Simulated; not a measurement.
Reactions of `[F][Ge]([F])([F])[SH]`.

Gas-phase electronic energies from the program, PBE0-D4/def2-TZVP geometries. CCSD(T)/CBS adds triple-zeta CCSD(T) − MP2 to the extrapolated MP2 energy (def2 sets, frozen cores). DFT in def2-TZVPP. For Ge, Mg outer-core shells are correlated without core-valence functions, which leaves a few kJ/mol of doubt a bond. Scalar relativity is left out up to krypton. Each species was taken in one conformer, which may not be the lowest.

```tsv
reaction	ωB97X-V (eV)	CCSD(T)/CBS(def2) (eV)
`[F][Ge]([F])([F])[SH]` + `[Cl][GeH2][GeH3]` → `[F][Ge]([F])([SH])[Cl]` + `[F][GeH2][GeH3]`	0.13	0.15
`[F][Ge]([F])([F])[SH]` + `C[O][Mg][Cl]` → `[F][Ge]([F])([F])[Cl]` + `C[O][Mg][SH]`	0.57	0.57
`[F][Ge]([F])([F])[SH]` + `C#CCC[SiH3]` → `[F][Ge]([F])([F])[SiH3]` + `C#CCCS`	0.56	0.56
`[F][Ge]([F])([F])[SH]` + `C=C(Cl)O[SiH3]` → `[F][Ge]([F])([SH])[Cl]` + `C=C(F)O[SiH3]`	-0.16	-0.07
`[F][Ge]([F])([F])[SH]` + `CC(C)Cc1ccccc1` → `[F][Ge]([F])([F])[c]1ccccc1` + `CC(C)CS`	0.61	0.58
```

Largest T1 diagnostic: 0.013, for `[F][Ge]([F])([F])[SiH3]`.

Wall times of runs on species here: CCSD(T)/def2-TZVPP single point (15 runs), 12 s to 2.9 min each. They ran on 2 to 4 threads of various AMD EPYC, Arm Neoverse and Intel Xeon processors (where recorded), plus one NVIDIA H100 GPU for 3 of the runs. Some shared hosts and GPUs; development build.
